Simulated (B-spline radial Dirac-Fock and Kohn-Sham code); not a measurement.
Cf⁵⁴⁺: scattering cross sections and density moments

System: Cf⁵⁴⁺ in the configuration [Kr] 4d8.

The computed values come from an atomic code on a B-spline grid: Dirac-Fock orbitals of the configuration average with a finite nucleus.

```
Sum of ⟨r⟩                          : 7.315 bohr
Sum of ⟨r²⟩                         : 1.859 bohr²
Sum of ⟨1/r⟩                        : 781.26 per bohr
Langevin diamagnetic susceptibility : -1.47 × 10⁻⁶ cm³/mol
Lamb shielding (α²/3)Σ⟨1/r⟩         : 13870 ppm
```

Coherent scattering is the Thomson cross section weighted by f₀², without anomalous dispersion; incoherent scattering is Klein-Nishina weighted by S. The Lamb formula is the non-relativistic shielding expression. Electron correlation is left out. A dash stands where the photon energy is too low for the impulse approximation behind that column.

```
hν (keV)  coherent (b)  incoherent (b)  incoherent per electron (b)
       2          1278               –                            –
       5          1226               –                            –
  8.0478          1137               –                            –
 17.4793         791.0           4.525                        0.103
      30         474.1           8.082                        0.184
      50         258.1           11.58                        0.263
     500         5.692           11.92                        0.271
    1000         1.535           9.041                        0.205
```

Incoherent scattering overtakes coherent scattering between 50 and 500 keV.
